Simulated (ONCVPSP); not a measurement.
# PBE ONCV dataset for Lu, scalar-relativistic all-electron reference.

Input for ONCVPSP 4.0.1:

```
# ATOM AND REFERENCE CONFIGURATION
# atsym  z   nc   nv     iexc    psfile
  Lu 71.00    9    5        4      upf
#
#   n    l    f
    1    0    2.00
    2    0    2.00
    2    1    6.00
    3    0    2.00
    3    1    6.00
    3    2   10.00
    4    0    2.00
    4    1    6.00
    4    2   10.00
    4    3   14.00
    5    0    2.00
    5    1    6.00
    5    2    1.00
    6    0    2.00
#
# PSEUDOPOTENTIAL AND OPTIMIZATION
# lmax
    3
#
#   l,   rc,      ep,       ncon, nbas, qcut
    0    2.10    0.00    4    9    6.30
    1    1.45    0.00    4    8    4.60
    2    2.10    0.00    3    6    4.70
    3    0.80    0.00    4    9   17.80
#
# LOCAL POTENTIAL
# lloc, lpopt,  rc(5),   dvloc0
    4    5    0.55    0.00
#
# VANDERBILT-KLEINMAN-BYLANDER PROJECTORs
# l, nproj, debl
    0    3    0.40
    1    1    2.20
    2    2    1.60
    3    2    2.80
#
# MODEL CORE CHARGE
# icmod, fcfact, rcfact
    3    5.75    1.20
#
# LOG DERIVATIVE ANALYSIS
# epsh1, epsh2, depsh
   -4.00    5.00    0.02
#
# OUTPUT GRID
# rlmax, drl
    6.00    0.01
#
# TEST CONFIGURATIONS
# ncnf
    4
# nvcnf
#   n    l    f
    5
    4    3   14.00
    5    0    2.00
    5    1    6.00
    5    2    1.00
    6    0    1.00
#
    5
    4    3   14.00
    5    0    2.00
    5    1    6.00
    5    2    1.00
    6    0    0.00
#
    5
    4    3   14.00
    5    0    2.00
    5    1    6.00
    5    2    0.00
    6    0    0.00
#
    5
    4    3   14.00
    5    0    2.00
    5    1    6.00
    5    2    1.50
    6    0    1.50
#
```

Command:

```bash
oncvpsp.x < Lu.dat > Lu.out
```

Output (shortened: citation, most of the input echo, consistency checks and plot data are left out):

```
ONCVPSP  (Optimized Norm-Conservinng Vanderbilt PSeudopotential)
scalar-relativistic version 4.0.1

#   n    l    f        energy (Ha)
    1    0    2.00    -2.3242682E+03
    2    0    2.00    -3.9564222E+02
    2    1    6.00    -3.4802735E+02
    3    0    2.00    -8.9661796E+01
    3    1    6.00    -7.5375776E+01
    3    2   10.00    -5.8237787E+01
    4    0    2.00    -1.7849423E+01
    4    1    6.00    -1.3162819E+01
    4    2   10.00    -7.0527453E+00
    4    3   14.00    -3.5366993E-01
    5    0    2.00    -2.2438844E+00
    5    1    6.00    -1.1635432E+00
    5    2    1.00    -6.4294425E-02
    6    0    2.00    -1.7122821E-01

Reference configufation results
  iterations    40
  all-electron total energy (Ha)   -1.45633443D+04

Begin loop to  construct optimized pseudo wave functions
and semi-local pseudopoentials for all angular momenta

   Wellstate for l =  0  n =  7
     eigenvalue =   0.2288
     asymptotic potential =   0.7288
     half-point radius =  8.1650

Calculating optimized projector #   1

 for l=   0

    Fraction of norm inside rc  0.977065
    Optimizing pswf for qcut=   6.29 a_B^-1,  ecut=  19.80 Ha
    Residual kinetic energy error=  3.62D-07 Ha

    Energy error per electron        Cutoff
         Ha          eV             Ha
         0.01000     0.27211        7.16
         0.00100     0.02721       12.02
         0.00010     0.00272       14.96
         0.00001     0.00027       16.98

Calculating optimized projector #   2

 for l=   0

    Fraction of norm inside rc  0.084952
    Optimizing pswf for qcut=   6.29 a_B^-1,  ecut=  19.80 Ha
    Residual kinetic energy error=  7.68D-07 Ha

    Energy error per electron        Cutoff
         Ha          eV             Ha
         0.01000     0.27211        3.53
         0.00100     0.02721       11.00
         0.00010     0.00272       14.64
         0.00001     0.00027       17.18

Calculating optimized projector #   3

 for l=   0

    Fraction of norm inside rc  0.067808
    Optimizing pswf for qcut=   6.29 a_B^-1,  ecut=  19.80 Ha
    Residual kinetic energy error=  8.16D-07 Ha

    Energy error per electron        Cutoff
         Ha          eV             Ha
         0.01000     0.27211        3.50
         0.00100     0.02721       11.04
         0.00010     0.00272       14.80
         0.00001     0.00027       17.38

Calculating optimized projector #   1

 for l=   1

    Fraction of norm inside rc  0.601897
    Optimizing pswf for qcut=   4.60 a_B^-1,  ecut=  10.59 Ha
    Residual kinetic energy error=  9.11D-03 Ha

    Energy error per electron        Cutoff
         Ha          eV             Ha
         0.01000     0.27211        7.95
         0.00100     0.02721       79.81
         0.00010     0.00272       98.40
         0.00001     0.00027      131.08

   Wellstate for l =  2  n =  7
     eigenvalue =   1.5357
     asymptotic potential =   2.0357
     half-point radius =  4.7817

Calculating optimized projector #   1

 for l=   2

    Fraction of norm inside rc  0.354413
    Optimizing pswf for qcut=   4.71 a_B^-1,  ecut=  11.07 Ha
    Residual kinetic energy error=  2.17D-04 Ha

    Energy error per electron        Cutoff
         Ha          eV             Ha
         0.01000     0.27211        7.01
         0.00100     0.02721        9.52
         0.00010     0.00272       14.62
         0.00001     0.00027       31.25

Calculating optimized projector #   2

 for l=   2

    Fraction of norm inside rc  0.117240
    Optimizing pswf for qcut=   4.71 a_B^-1,  ecut=  11.07 Ha
    Residual kinetic energy error=  1.03D-03 Ha

    Energy error per electron        Cutoff
         Ha          eV             Ha
         0.01000     0.27211        8.56
         0.00100     0.02721       11.08
         0.00010     0.00272       17.90
         0.00001     0.00027       31.86

   Wellstate for l =  3  n =  5
     eigenvalue =   2.4463
     asymptotic potential =   2.9463
     half-point radius =  2.0166

Calculating optimized projector #   1

 for l=   3

    Fraction of norm inside rc  0.680495
    Optimizing pswf for qcut=  17.79 a_B^-1,  ecut= 158.25 Ha
    Residual kinetic energy error=  1.86D-03 Ha

    Energy error per electron        Cutoff
         Ha          eV             Ha
         0.01000     0.27211      142.64
         0.00100     0.02721      202.95
         0.00010     0.00272      537.19
         0.00001     0.00027      790.88

Calculating optimized projector #   2

 for l=   3

    Fraction of norm inside rc  0.087231
    Optimizing pswf for qcut=  17.79 a_B^-1,  ecut= 158.25 Ha
    Residual kinetic energy error=  8.29D-04 Ha

    Energy error per electron        Cutoff
         Ha          eV             Ha
         0.01000     0.27211      135.57
         0.00100     0.02721      157.00
         0.00010     0.00272      265.38
         0.00001     0.00027      502.40

Construct Vanderbilt / Kleinmman-Bylander projectors

B matrix Hermiticity error, ll=   0
   1   2    2.0843E-04
   1   3   -2.1486E-04
   2   3    1.1327E-05

  Orthonormal projector coefficients  4.2350E+01  3.6423E+00  6.8980E-01

B matrix Hermiticity error, ll=   2
   1   2   -9.3965E-05

  Orthonormal projector coefficients  4.2524E+01  3.0862E+00

B matrix Hermiticity error, ll=   3
   1   2    1.0451E-03

  Orthonormal projector coefficients -2.3085E+01 -1.1160E+01

Model core correction analysis
  based on d2Exc/dn_idn_j

d2excae - all-electron derivatives

   -2.129007D-02   -1.184412D-02   -8.621215D-03   -2.301615D-03
   -9.829839D-04
   -1.184394D-02   -2.695357D-02   -2.347903D-02   -6.915277D-03
   -1.478059D-03
   -8.621066D-03   -2.347898D-02   -2.416777D-02   -1.055318D-02
   -2.774342D-03
   -2.301555D-03   -6.915169D-03   -1.055314D-02   -1.740342D-02
   -1.771446D-02
   -9.828849D-04   -1.477769D-03   -2.773641D-03   -1.771057D-02
   -2.622847D-02

d2excps - pseudofunction derivatives with no core correction

   -4.033141D-02   -1.971943D-02   -1.097337D-02   -2.341198D-03
   -1.541059D-03
   -1.971950D-02   -2.399128D-02   -2.186205D-02   -6.649799D-03
   -1.407615D-03
   -1.097325D-02   -2.186186D-02   -2.449785D-02   -1.079232D-02
   -2.704233D-03
   -2.341139D-03   -6.649671D-03   -1.079230D-02   -1.756704D-02
   -1.771285D-02
   -1.540975D-03   -1.407342D-03   -2.703529D-03   -1.770897D-02
   -2.622429D-02

rms 2nd derivative error    4.528684E-03

rmatch, rhocmatch    0.7145   35.6909

Teter function model core charge with specified parameters

d2excps - pseudofunction derivatives with core correction

   -2.939696D-02   -1.602050D-02   -9.918835D-03   -2.293823D-03
   -1.244389D-03
   -1.602042D-02   -2.253939D-02   -2.120885D-02   -6.619505D-03
   -1.294515D-03
   -9.918689D-03   -2.120865D-02   -2.426150D-02   -1.079252D-02
   -2.650435D-03
   -2.293763D-03   -6.619370D-03   -1.079248D-02   -1.757103D-02
   -1.770904D-02
   -1.244293D-03   -1.294219D-03   -2.649732D-03   -1.770516D-02
   -2.621553D-02

rms 2nd derivative error    2.318008E-03

Pseudoatom total energy -273.404461

Diagnostic tests using Vanderbilt-Kleinman-Bylander pseudopotentials
  1 or more projectors used as specified by nproj input data

   l    rcore       rmatch      e in        delta e   norm test  slope test

   0   2.1098667   2.1739268  -2.2438844   0.0000014   1.0001810   1.0001668
   0   2.1098667   2.1739268  -0.1712282   0.0000012   1.0000238   1.0000196
   0   2.1098667   2.1739268   0.2287718   0.0000074   1.0001638   1.0001638

   1   1.4560631   1.5002724  -1.1635432  -0.0000133   0.9999975   1.0000212

   2   2.1098667   2.1739268  -0.0642944  -0.0000153   0.9999855   0.9995397
   2   2.1098667   2.1739268   1.5357056   0.0000171   1.0002287   1.0002287

   3   0.8005383   0.8248444  -0.3536699   0.0000987   1.0004527   1.0003368
   3   0.8005383   0.8248444   2.4463301  -0.0000755   1.0009450   1.0009450

 Testing for bound ghosts
   n   l    E NL Schr. Eq   E Basis Diag.   E Cutoff

       0                      -33.038090    101.15  WARNING - GHOST(-)
   1   0       -2.243883       -2.243858    101.15
   2   0       -0.171227       -0.147782    101.15

       1                      -20.140967    104.70  WARNING - GHOST(-)
   2   1       -1.163556       -1.162810    104.70

   3   2       -0.064310       -0.051926     41.14

   4   3       -0.353571       -0.334922    769.81

 Testing for highly-localized positive-energy ghosts
       l    <radius>/rc     E Basis Diag.   E Cutoff

       0        0.872364        7.722705    101.15  WARNING - GHOST(+)

       2        0.592340        8.068523     41.14  WARNING - GHOST(+)

       2        0.741622       42.218002     41.14  WARNING - GHOST(+)

Test configuration 0

   n   l     f        eae           eps        diff
   1   0  2.0000-2324.26820613
   2   0  2.0000 -395.64221708
   2   1  6.0000 -348.02734846
   3   0  2.0000  -89.66179606
   3   1  6.0000  -75.37577554
   3   2 10.0000  -58.23778677
   4   0  2.0000  -17.84942303
   4   1  6.0000  -13.16281919
   4   2 10.0000   -7.05274527
   4   3 14.0000   -0.35366993   -0.35357127    9.87D-05
   5   0  2.0000   -2.24388440   -2.24388299    1.41D-06
   5   1  6.0000   -1.16354316   -1.16355647   -1.33D-05
   5   2  1.0000   -0.06429442   -0.06430973   -1.53D-05
   6   0  2.0000   -0.17122821   -0.17122704    1.17D-06

    Total energies and differences
      AE_ref= -1.45633443D+04  AE_tst= -1.45633443D+04  dif=  0.00D+00
      PS_ref= -2.73404461D+02  PS_tst= -2.73404461D+02  dif=  2.79D-12
      PSP excitation error= -2.79D-12

Test configuration 1

   n   l     f        eae           eps        diff
   1   0  2.0000-2324.51635311
   2   0  2.0000 -395.88900639
   2   1  6.0000 -348.27421229
   3   0  2.0000  -89.90819034
   3   1  6.0000  -75.62217856
   3   2 10.0000  -58.48417305
   4   0  2.0000  -18.09594391
   4   1  6.0000  -13.40936529
   4   2 10.0000   -7.29926503
   4   3 14.0000   -0.60010037   -0.60109748   -9.97D-04
   5   0  2.0000   -2.49061525   -2.49086269   -2.47D-04
   5   1  6.0000   -1.41031480   -1.41023899    7.58D-05
   5   2  1.0000   -0.28920603   -0.28913588    7.01D-05
   6   0  1.0000   -0.37522948   -0.37525448   -2.50D-05

    Total energies and differences
      AE_ref= -1.45633443D+04  AE_tst= -1.45630736D+04  dif=  2.71D-01
      PS_ref= -2.73404461D+02  PS_tst= -2.73133671D+02  dif=  2.71D-01
      PSP excitation error= -8.08D-05

Test configuration 2

   n   l     f        eae           eps        diff
   1   0  2.0000-2324.81237825
   2   0  2.0000 -396.18303970
   2   1  6.0000 -348.56837581
   3   0  2.0000  -90.20111884
   3   1  6.0000  -75.91512588
   3   2 10.0000  -58.77716856
   4   0  2.0000  -18.38923957
   4   1  6.0000  -13.70277486
   4   2 10.0000   -7.59274822
   4   3 14.0000   -0.89339711   -0.89582030   -2.42D-03
   5   0  2.0000   -2.78461510   -2.78499016   -3.75D-04
   5   1  6.0000   -1.70270275   -1.70247697    2.26D-04
   5   2  1.0000   -0.55354634   -0.55332236    2.24D-04

    Total energies and differences
      AE_ref= -1.45633443D+04  AE_tst= -1.45625856D+04  dif=  7.59D-01
      PS_ref= -2.73404461D+02  PS_tst= -2.72645487D+02  dif=  7.59D-01
      PSP excitation error= -2.71D-04

Test configuration 3

psatom: WARNING lschvkbb convergence error n,l,iter=   3   2   3
ea(ii),et,emin,emax -6.430973E-02 -7.074070E-02 -7.074070E-02 -7.074070E-02
run_config: WARNING for fully non-local PS atom, stg. 1
 WARNING no output for configuration 4

Test configuration 4

   n   l     f        eae           eps        diff
   1   0  2.0000-2324.25017132
   2   0  2.0000 -395.62296279
   2   1  6.0000 -348.00812637
   3   0  2.0000  -89.64293407
   3   1  6.0000  -75.35691181
   3   2 10.0000  -58.21880642
   4   0  2.0000  -17.83033703
   4   1  6.0000  -13.14362325
   4   2 10.0000   -7.03332881
   4   3 14.0000   -0.33402816   -0.33521091   -1.18D-03
   5   0  2.0000   -2.22328423   -2.22393164   -6.47D-04
   5   1  6.0000   -1.14469433   -1.14467139    2.29D-05
   5   2  1.5000   -0.05537196   -0.05532109    5.09D-05
   6   0  1.5000   -0.16614316   -0.16620192   -5.88D-05

    Total energies and differences
      AE_ref= -1.45633443D+04  AE_tst= -1.45632899D+04  dif=  5.44D-02
      PS_ref= -2.73404461D+02  PS_tst= -2.73349960D+02  dif=  5.45D-02
      PSP excitation error= -1.01D-04
```

Note: ghosts flagged at negative energy: s at -899.0 eV, p at -548.1 eV; GHOST(+) flagged for s at 210.1 eV, d at 219.6 eV. A true bound ghost makes a file unfit for plane-wave use.

The run took about 5 s on one core of a shared server CPU.
